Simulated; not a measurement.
System: C$_{3}$H$_{10}$OSi, charge 0, multiplicity 1. SMILES: C[Si](O)(C)C

Atoms: Si1, C2, C3, C4, O5, H6, H7, H8, H9, H10, H11, H12, H13, H14, H15. Bonds: Si1-C2, Si1-C3, Si1-C4, Si1-O5, C2-H6, C2-H7, C2-H8, C3-H9, C3-H10, C3-H11, C4-H12, C4-H13, C4-H14, O5-H15.

Optimised bond lengths (Å) and angles (degrees) at several levels: HF/def2-TZVP with the program; SVWN5/def2-TZVP with the program; PBE/def2-TZVP with the program; r2SCAN/def2-TZVP with the program; B3LYP-D3(BJ)/def2-TZVP with the program; PBE0/def2-TZVP with the program; wB97X-V/def2-TZVP with the program.

| coordinate | HF/def2-TZVP | SVWN5/def2-TZVP | PBE/def2-TZVP | r2SCAN/def2-TZVP | B3LYP-D3(BJ)/def2-TZVP | PBE0/def2-TZVP | wB97X-V/def2-TZVP |
|---|---|---|---|---|---|---|---|
| Si1-C2 | 1.878 | 1.857 | 1.884 | 1.871 | 1.874 | 1.872 | 1.874 |
| Si1-C4 | 1.870 | 1.848 | 1.874 | 1.861 | 1.865 | 1.863 | 1.865 |
| Si1-O5 | 1.642 | 1.656 | 1.679 | 1.662 | 1.664 | 1.660 | 1.664 |
| C2-H6 | 1.087 | 1.103 | 1.101 | 1.094 | 1.093 | 1.094 | 1.096 |
| C2-H8 | 1.086 | 1.102 | 1.100 | 1.093 | 1.092 | 1.093 | 1.095 |
| O5-H15 | 0.939 | 0.970 | 0.969 | 0.960 | 0.960 | 0.957 | 0.959 |
| C2-Si1-C3 | 109.3 | 109.3 | 109.4 | 109.3 | 109.3 | 109.3 | 109.3 |
| C2-Si1-C4 | 110.9 | 111.1 | 111.1 | 111.0 | 111.0 | 111.0 | 111.0 |
| C2-Si1-O5 | 110.0 | 110.5 | 110.5 | 110.4 | 110.3 | 110.3 | 110.3 |
| C4-Si1-O5 | 105.6 | 104.3 | 104.3 | 104.7 | 104.9 | 104.8 | 104.9 |
| Si1-C2-H6 | 111.2 | 111.0 | 111.1 | 111.2 | 111.0 | 111.1 | 111.0 |
